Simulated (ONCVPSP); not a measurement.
Building the ONCV potential for Rh (PBE, scalar-relativistic).

ONCVPSP 4.0.1 was run on this input:

```
# ATOM AND REFERENCE CONFIGURATION
# atsym  z   nc   nv     iexc    psfile
  Rh 45.00    7    2        4      upf
#
#   n    l    f
    1    0    2.00
    2    0    2.00
    2    1    6.00
    3    0    2.00
    3    1    6.00
    3    2   10.00
    4    0    2.00
    4    1    6.00
    4    2    9.00
#
# PSEUDOPOTENTIAL AND OPTIMIZATION
# lmax
    2
#
#   l,   rc,      ep,       ncon, nbas, qcut
    0    1.30    0.14    3    8    6.20
    1    1.35    0.00    3    8    8.20
    2    1.45    0.00    4    7    5.60
#
# LOCAL POTENTIAL
# lloc, lpopt,  rc(5),   dvloc0
    4    5    0.85    4.00
#
# VANDERBILT-KLEINMAN-BYLANDER PROJECTORs
# l, nproj, debl
    0    3    3.30
    1    3    2.10
    2    2    2.20
#
# MODEL CORE CHARGE
# icmod, fcfact, rcfact
    3    4.25    1.50
#
# LOG DERIVATIVE ANALYSIS
# epsh1, epsh2, depsh
   -3.00    5.00    0.02
#
# OUTPUT GRID
# rlmax, drl
    6.00    0.01
#
# TEST CONFIGURATIONS
# ncnf
    4
# nvcnf
#   n    l    f
    3
    4    1    6.00
    4    2    8.00
    5    0    1.00
#
    2
    4    1    6.00
    4    2    8.00
#
    2
    4    1    6.00
    4    2    7.00
#
    3
    4    1    5.00
    4    2    8.00
    5    0    1.00
#
```

Command:

```bash
oncvpsp.x < Rh.dat > Rh.out
```

The program printed (shortened: citation, most of the input echo, consistency checks and plot data are left out):

```
ONCVPSP  (Optimized Norm-Conservinng Vanderbilt PSeudopotential)
scalar-relativistic version 4.0.1

#   n    l    f        energy (Ha)
    1    0    2.00    -8.4655110E+02
    2    0    2.00    -1.2262577E+02
    2    1    6.00    -1.0988322E+02
    3    0    2.00    -2.1815365E+01
    3    1    6.00    -1.7626018E+01
    3    2   10.00    -1.0928029E+01
    4    0    2.00    -2.9183173E+00
    4    1    6.00    -1.7437842E+00
    4    2    9.00    -1.3206265E-01

Reference configufation results
  iterations    33
  all-electron total energy (Ha)   -4.78414921D+03

Begin loop to  construct optimized pseudo wave functions
and semi-local pseudopoentials for all angular momenta

   Wellstate for l =  0  n =  5
     eigenvalue =   0.1400
     asymptotic potential =   0.6400
     half-point radius =  2.9252

   Wellstate for l =  0  n =  7
     eigenvalue =   3.4400
     asymptotic potential =   3.9400
     half-point radius =  3.3590

   Wellstate for l =  0  n =  7
     eigenvalue =   6.7400
     asymptotic potential =   7.2400
     half-point radius =  2.4967

Calculating optimized projector #   1

 for l=   0

    Fraction of norm inside rc  0.062856
    Optimizing pswf for qcut=   6.21 a_B^-1,  ecut=  19.29 Ha
    Residual kinetic energy error=  7.06D-04 Ha
 ERROR pspot:  first pseudo wave function has node,          program will stop
 ERROR pspot: try changing psp parameters for this l
```

The run stopped because the optimised pseudo-wave of the first projector has a node, so the radial equation cannot be inverted for a potential.

The run took about 0.35 s on one core of a shared server CPU.
